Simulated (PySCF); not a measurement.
Intended: Cl3Si (SMILES Cl[Si](Cl)Cl), doublet, at a GFN2-xTB geometry, MP2/STO-3G in PySCF.

The PySCF input:
```python
from pyscf import gto, scf, mp

mol = gto.Mole()
mol.atom = '''
    Si    0.305349    0.301083    0.303222
    Cl   -0.851349   -0.875891    1.477321
    Cl    1.471334   -0.855542   -0.881862
    Cl   -0.871449    1.483482   -0.845170
'''
mol.basis = 'sto-3g'
mol.charge = 0
mol.spin = 1
mol.verbose = 5
mol.build()

mf = scf.RHF(mol)
mf.kernel()

pt = mp.MP2(mf)
pt.kernel()
print('E(MP2) = %.10f' % pt.e_tot)
mf.analyze()
```

What the program printed (banner, timings and long lists left out):

```
PySCF version 2.14.0

[INPUT] verbose = 5
[INPUT] max_memory = 4000
[INPUT] num. atoms = 4
[INPUT] num. electrons = 65
[INPUT] charge = 0
[INPUT] spin (= nelec alpha-beta = 2S) = 1
[INPUT] symmetry False subgroup None
[INPUT] Mole.unit = angstrom
[INPUT] Symbol           X                Y                Z      unit          X                Y                Z       unit  Magmom
[...]
[INPUT] ---------------- BASIS SET ----------------
[INPUT] l, kappa, [nprim/nctr], expnt,             c_1 c_2 ...
[INPUT] Si
[...]
                                74.28083305       0.5353281423
                                20.10329229       0.4446345422
[...]
                                5.389706871       0.3995128261
                                1.752899952       0.7001154689
[...]
                                0.4125648801      0.2255954336
                                0.1614750979      0.900398426
[...]
                                5.389706871       0.6076837186
                                1.752899952       0.3919573931
[...]
                                0.4125648801      0.5951670053
                                0.1614750979      0.462001012
[INPUT] Cl
[...]
                                109.5358542       0.5353281423
                                29.64467686       0.4446345422
[...]
                                9.053563477       0.3995128261
                                2.944499834       0.7001154689
[...]
                                0.5940934274      0.2255954336
                                0.232524141       0.900398426
[...]
                                9.053563477       0.6076837186
                                2.944499834       0.3919573931
[...]
                                0.5940934274      0.5951670053
                                0.232524141       0.462001012

nuclear repulsion = 325.137116421977
number of shells = 20
number of NR pGTOs = 108
number of NR cGTOs = 36
basis = sto-3g
ecp = {}

******** <class 'pyscf.scf.rohf.ROHF'> ********
method = ROHF
initial guess = minao
damping factor = 0
level_shift factor = 0
DIIS = <class 'pyscf.scf.diis.CDIIS'>
diis_start_cycle = 1
diis_space = 8
diis_damp = 0
SCF conv_tol = 1e-09
SCF conv_tol_grad = None
SCF max_cycles = 50
direct_scf = True
direct_scf_tol = 1e-13
num. doubly occ = 32  num. singly occ = 1
Set gradient conv threshold to 3.16228e-05
E1 = -2923.9721985861115  E2 = 950.0471225507665  Ecoul = 1052.6291370248957  Exc = -102.58201447412921
[...]
converged SCF energy = -1649.4587772309
E(UMP2) = -1649.49968281564  E_corr = -0.040905584736701
E(SCS-UMP2) = -1649.50118335477  E_corr = -0.0424061238638782
E(MP2) = -1649.4996828156
Total Energy =                       -1649.458777230904616
[...]
1 Cl 3pz         0.63361  -0.00640  -0.00917   0.27771   0.18432
2 Cl 1s         -0.00002   0.00000  -0.00011  -0.00028   0.00012
2 Cl 2s         -0.00063   0.00000   0.00187   0.00465  -0.00200
2 Cl 3s         -0.02100   0.00000  -0.03313  -0.11108   0.05391
2 Cl 2px         0.00178   0.00002  -0.00001  -0.00646   0.00158
2 Cl 2py         0.00206  -0.00272   0.00332   0.00364  -0.00426
2 Cl 2pz        -0.00229   0.00268   0.00337   0.00376   0.00011
2 Cl 3px        -0.24885  -0.00350  -0.01049   0.27665  -0.06423
2 Cl 3py        -0.32938   0.41143  -0.18813  -0.15182   0.17757
2 Cl 3pz         0.32558  -0.40500  -0.19102  -0.15663  -0.00685
3 Cl 1s         -0.00004  -0.00000  -0.00011  -0.00028   0.00023
3 Cl 2s         -0.00096  -0.00000   0.00187   0.00465  -0.00375
3 Cl 3s         -0.03192  -0.00000  -0.03313  -0.11108   0.10108
3 Cl 2px         0.00167   0.00268   0.00337   0.00371  -0.00567
3 Cl 2py         0.00275   0.00002  -0.00005  -0.00651   0.00296
3 Cl 2pz        -0.00208  -0.00272   0.00332   0.00360  -0.00198
3 Cl 3px        -0.28216  -0.40503  -0.19108  -0.15467   0.23498
3 Cl 3py        -0.38510  -0.00355  -0.00782   0.27881  -0.12050
3 Cl 3pz         0.28325   0.41140  -0.18820  -0.14987   0.07949
               #36
0 Si 1s         -0.00000
0 Si 2s          0.00000
0 Si 3s         -0.00000
0 Si 2px        -0.01768
0 Si 2py         0.01439
0 Si 2pz         0.00351
0 Si 3px         0.64039
0 Si 3py        -0.52138
0 Si 3pz        -0.12717
1 Cl 1s          0.00006
1 Cl 2s         -0.00101
1 Cl 3s          0.02723
1 Cl 2px         0.00129
1 Cl 2py        -0.00336
1 Cl 2pz         0.00076
1 Cl 3px        -0.05538
1 Cl 3py         0.14050
1 Cl 3pz        -0.03081
2 Cl 1s         -0.00033
2 Cl 2s          0.00549
2 Cl 3s         -0.14784
2 Cl 2px        -0.00427
2 Cl 2py         0.00478
2 Cl 2pz         0.00651
2 Cl 3px         0.17366
2 Cl 3py        -0.19527
2 Cl 3pz        -0.26835
3 Cl 1s          0.00027
3 Cl 2s         -0.00448
3 Cl 3s          0.12061
3 Cl 2px        -0.00314
3 Cl 2py         0.00357
3 Cl 2pz        -0.00606
3 Cl 3px         0.12723
3 Cl 3py        -0.14512
3 Cl 3pz         0.25041
 ** Mulliken pop on meta-lowdin orthogonal AOs  **
 ** Mulliken pop  **
[...]
 ** Mulliken atomic charges  **
charge of    0Si =      0.75595
charge of    1Cl =     -0.25198
charge of    2Cl =     -0.25198
charge of    3Cl =     -0.25198
Dipole moment(X, Y, Z, Debye):  1.42906,  1.40910,  1.41911
```

Problem. Diagnose this run.

Solution. A restricted method was typed for an open shell. The run ends without an error, but with the result of another method (restricted open-shell): -1649.49968 Eh against -1649.50045 Eh for the correct input (0.482 kcal/mol). Signs: MP2 correlation energy -0.0409 Eh in place of -0.0411 Eh. Mend: use the unrestricted one.
```diff
-mf = scf.RHF(mol)
+mf = scf.UHF(mol)
 mf.kernel()
```
